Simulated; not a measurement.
# A family of molecules: the dipole moment

One atom is swapped for its congeners: BH(CH3)2(OH2); AlH(CH3)2(OH2); InH(CH3)2(OH2). The Ga member is missing. All are singlets with charge 0.

Shapes, held fixed at every level: PBE0-D4/def2-TZVP. Flexible molecules stand in one conformer, not always the lowest. Programs: an electronic-structure code. Values in D.

```tsv
level	BH(CH3)2(OH2)	AlH(CH3)2(OH2)	InH(CH3)2(OH2)
PBE-D4/def2-TZVPP	3.60	3.97	3.31
r2SCAN-D4/def2-TZVPP	3.64	4.06	3.33
B3LYP-D4/def2-TZVPP	3.63	4.04	3.31
wB97M-V/def2-TZVPP	3.66	4.06	3.29
```

At wB97M-V/def2-TZVPP the dipole moment isn't monotonic: it is largest for Al and smallest for In (4.06 and 3.29 D). Every level shows the same order. For atoms past krypton def2 sets carry core potentials with scalar relativity.

Cost: 12 timed runs behind this (inputs of 13 atoms) needed 2.5 to 16 s of wall time each (median 6.3 s), on 2 to 4 threads of AMD EPYC 7R13 or Arm Neoverse V2 (where recorded). Some hosts were shared, and the program was a development build.
